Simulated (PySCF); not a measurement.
A core-ionisation job on `C1[CH2][GeH2][CH2]1`.

Method: delta-SCF UKS SCAN, pcX-2 on the ionised atom, pcseg-1 elsewhere, spin-free X2C (PySCF 2.14.0). Geometry: PBE0-D3(BJ)/def2-SVP. The input is one job of a driver script: a line of settings, then coordinates in Å.

Command:
```bash
OMP_NUM_THREADS=1 python probes_run.py task.json out
```

Input:
```
{"job": {"kind": "xps"}, "charge": 0, "multiplicity": 1}
C     -0.949475     0.350598     0.424794
C     -0.707121    -0.881495    -0.480619
Ge     1.235169    -0.572173    -0.257972
C      0.381207     1.129137     0.284675
H     -1.069965     0.018216     1.469122
H     -1.852105     0.934591     0.174375
H     -0.998779    -0.689054    -1.525117
H     -1.169155    -1.824478    -0.157128
H      1.881520    -1.361699     0.898644
H      2.163315    -0.605780    -1.489894
H      0.724851     1.674239     1.174639
H      0.362936     1.826537    -0.567578
```

Output:
```
ground state, core basis on atom 0 (C), 140 functions
  cycle   1  E = -2212.95978277  |g| = 5.07e-01
  cycle   2  E = -2212.81692987  |g| = 8.43e-01
  cycle   3  E = -2213.03000572  |g| = 6.14e-02
  cycle   4  E = -2213.03136816  |g| = 1.51e-02
  cycle   5  E = -2213.03142695  |g| = 7.08e-03
  cycle   6  E = -2213.03144096  |g| = 1.44e-03
  cycle   7  E = -2213.03144029  |g| = 5.21e-04
  cycle   8  E = -2213.03144112  |g| = 8.88e-05
  E(ground) = -2213.16885037 Eh
hole in C 1s of atom 0
  cycle   1  E = -2201.78173461  |g| = 1.51e+00
  cycle   2  E = -2200.98522473  |g| = 1.91e+00
  cycle   3  E = -2202.30585708  |g| = 3.38e-01
  cycle   4  E = -2202.35155090  |g| = 6.95e-02
  cycle   5  E = -2202.35332031  |g| = 2.15e-02
  cycle   6  E = -2202.35346220  |g| = 1.32e-02
  cycle   7  E = -2202.35356362  |g| = 3.04e-03
  cycle   8  E = -2202.35357106  |g| = 1.30e-03
  cycle   9  E = -2202.35357356  |g| = 7.02e-04
  cycle  10  E = -2202.35357301  |g| = 1.21e-04
  E(ion) = -2202.49014028 Eh   <S^2> = 0.7712   hole on atom = 1.000   binding energy = 290.583 eV
ground state, core basis on atom 1 (C), 140 functions
  cycle   1  E = -2213.03239098  |g| = 5.82e-02
  cycle   2  E = -2213.03232867  |g| = 2.42e-02
  cycle   3  E = -2213.03234343  |g| = 2.32e-02
  cycle   4  E = -2213.03247470  |g| = 2.54e-03
  cycle   5  E = -2213.03247667  |g| = 3.99e-04
  E(ground) = -2213.16971424 Eh
hole in C 1s of atom 1
  cycle   1  E = -2201.79301340  |g| = 1.51e+00
  cycle   2  E = -2200.98136889  |g| = 1.91e+00
  cycle   3  E = -2202.33094464  |g| = 3.35e-01
  cycle   4  E = -2202.37477016  |g| = 9.30e-02
  cycle   5  E = -2202.37765093  |g| = 4.56e-02
  cycle   6  E = -2202.37875923  |g| = 1.04e-02
  cycle   7  E = -2202.37882367  |g| = 3.20e-03
  cycle   8  E = -2202.37883103  |g| = 1.40e-03
  cycle   9  E = -2202.37883303  |g| = 7.49e-04
  cycle  10  E = -2202.37883193  |g| = 2.42e-04
  E(ion) = -2202.51504524 Eh   <S^2> = 0.7706   hole on atom = 1.000   binding energy = 289.928 eV
```

Cycles run on a coarse grid; E(ground) and E(ion) are re-evaluated on a finer one, so they differ from the last cycle. The program numbers atoms from 0.

Question: How does the 1s binding energy of C2 follow from the two total energies?

Answer: E(ion) − E(ground) = -2202.51504524 − (-2213.16971424) = 10.654669 Eh, times 27.211386 eV gives 289.93 eV.

Summary of the converged run: C1s of C1 290.58 eV; C1s of C2 289.93 eV; one atom stands for each set of equivalent ones.

Isolated species at its PBE0-D3(BJ)/def2-SVP geometry, gas phase.

Question: Estimate the wall time. Hardware: an Arm Neoverse V2 with one thread (shared host). And the peak memory of the process?

Answer: About 15 s, with 0.59 GiB resident at the peak, the Python interpreter and its libraries included.
Labels such as C1 count atoms from 1, the log's own numbers from 0.
